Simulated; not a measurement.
A nudged elastic band was laid between two geometries of GaH3O2 + H2 (8 atoms, charge 0, multiplicity 1).

Method: RKS B3LYP-D4/def2-SVP.

```json
{
  "movable images": "7",
  "climbing image": "yes",
  "spring": "5.0 eV/Å²",
  "optimiser": "quadratic models (default)",
  "start path": "through a guess of the saddle point",
  "force threshold": "0.03 eV/Å",
  "iteration limit": "60",
  "end points": "relaxed"
}
```

Image 0:

```xyz
8
Properties=species:S:1:pos:R:3
Ga -0.225 -0.582 -0.223
O 0.099 -0.236 1.511
H -0.685 -0.103 2.058
O 1.263 -0.878 -1.158
H 2.070 -0.842 -0.626
H -1.616 -0.631 -0.907
H 0.153 2.971 1.688
H 0.221 2.211 1.672
```

Image 8:

```xyz
8
Properties=species:S:1:pos:R:3
Ga -0.349 0.636 -0.179
O -0.191 -0.142 1.837
H -0.106 0.545 2.515
O 1.406 0.023 -0.136
H 1.621 -0.688 -0.752
H -1.376 -0.284 -0.928
H -0.458 2.173 0.118
H 0.732 -0.353 1.540
```

**Question.** Which bonds break or form, and what moves?

**Answer.** Bonds broken: H7–H8. Bonds formed: Ga1–H7, O2–H8. GaH3O2 + H2 becomes GaH5O2.

**Question.** What energy profile does the band end with?

**Answer.** The run converged. The highest image is number 4 of 0 to 8, 23.7 kcal/mol above the first end and 30.6 kcal/mol above the last; the last end lies 6.9 kcal/mol below the first. The profile has 2 maxima (images 2, 4) with wells between them (image 3): this band takes more than one step, which may be the mechanism or a detour left from its start path. A vibrational analysis at the climbing image gives one clearly imaginary mode, 1243i cm⁻¹: a first-order saddle point. The orbitals stay closed-shell, which can raise the energy where a bond breaks towards radicals; this wasn't checked here.

| image | path coordinate (Å) | energy (kcal/mol) | H7–H8 (Å) | Ga1–H7 (Å) | O2–H8 (Å) |
| --- | --- | --- | --- | --- | --- |
| 0 | 0.00 | 0.0 | 0.76 | 4.05 | 2.46 |
| 1 | 1.01 | 0.2 | 0.76 | 3.37 | 2.54 |
| 2 | 2.03 | 4.3 | 0.76 | 2.66 | 2.56 |
| 3 | 3.04 | 3.0 | 0.76 | 2.70 | 2.31 |
| 4 | 4.06 | 23.7 | 1.01 | 1.86 | 1.29 |
| 5 | 5.00 | 0.6 | 2.06 | 1.59 | 0.97 |
| 6 | 5.95 | -2.7 | 2.86 | 1.57 | 0.97 |
| 7 | 6.89 | -4.2 | 3.09 | 1.57 | 0.97 |
| 8 | 7.84 | -6.9 | 3.13 | 1.57 | 0.99 |

**Question.** What is the geometry of the highest image?

**Answer.** 
```xyz
8
Properties=species:S:1:pos:R:3
Ga 0.000 0.071 0.042
O 0.006 0.175 1.995
H -0.803 -0.057 2.476
O 1.640 -0.447 -0.455
H 1.699 -0.762 -1.366
H -1.348 -0.265 -0.667
H 0.078 1.856 0.561
H 0.008 1.339 1.430
```

The band took 17 iterations and roughly 4 core-minutes.

Time of the run: 110 s on 2 threads of Intel(R) Xeon(R) 6975P-C (Granite Rapids), on a shared host, peak memory 0.2 GiB.
